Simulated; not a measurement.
Values are calculated unless marked as measured or tabulated.
U III, 90 electrons, occupied as [Xe] 4f14 5d10 5f4 6s1 6p6 6f1 (not the ground configuration). Code: a radial shooting solver on a logarithmic mesh with Libxc functionals. Model: scalar-relativistic Kohn-Sham, OLYP, spin-polarised, spherical densities, finite nucleus; open shells are filled with parallel spins first (spin-orbit coupling, left out, can overturn this in heavy ions); Fermi nuclear charge, rms radius 5.8571 fm.

Normalised radial functions P(r) = r R(r), r in bohr:

| r | 5d up | 6s up |
|---|---|---|
| 0.0006479 | 0.0000 | 0.0502 |
| 0.0008994 | 0.0000 | 0.0623 |
| 0.001259 | 0.0000 | 0.0768 |
| 0.001747 | 0.0001 | 0.0924 |
| 0.002445 | 0.0003 | 0.1089 |
| 0.003394 | 0.0006 | 0.1229 |
| 0.004749 | 0.0016 | 0.1309 |
| 0.006593 | 0.0037 | 0.1261 |
| 0.009226 | 0.0087 | 0.0994 |
| 0.01281 | 0.0198 | 0.0443 |
| 0.01792 | 0.0441 | -0.0424 |
| 0.02488 | 0.0914 | -0.1378 |
| 0.03481 | 0.1782 | -0.1960 |
| 0.04833 | 0.3045 | -0.1447 |
| 0.06762 | 0.4409 | 0.0456 |
| 0.09388 | 0.4722 | 0.2480 |
| 0.1314 | 0.2401 | 0.2107 |
| 0.1824 | -0.2570 | -0.1426 |
| 0.2552 | -0.6709 | -0.3842 |
| 0.3542 | -0.4444 | -0.0213 |
| 0.4957 | 0.4315 | 0.5251 |
| 0.6881 | 1.1555 | 0.3040 |
| 0.9629 | 1.1205 | -0.5683 |
| 1.337 | 0.6025 | -1.0075 |
| 1.871 | 0.1782 | -0.7034 |
| 2.597 | 0.0274 | -0.2466 |
| 3.634 | 0.0016 | -0.0391 |
| 5.044 | 0.0000 | -0.0026 |
| 7.058 | 0.0000 | 0.0000 |
| 9.798 | 0.0000 | 0.0000 |
| 13.71 | 0.0000 | 0.0000 |
| 19.03 | 0.0000 | 0.0000 |

5d up: eigenvalue -117.44 eV, 2 radial nodes at r = 0.156, 0.427 bohr, <r> = 0.886 bohr, 90 % of the charge inside 1.29 bohr. 6s up: eigenvalue -66.907 eV, 5 radial nodes at r = 0.0154, 0.0633, 0.163, 0.358, 0.780 bohr, <r> = 1.46 bohr, 90 % of the charge inside 2.07 bohr.

Timing: the calculation behind this took 0.5 s on one thread (processor not recorded).
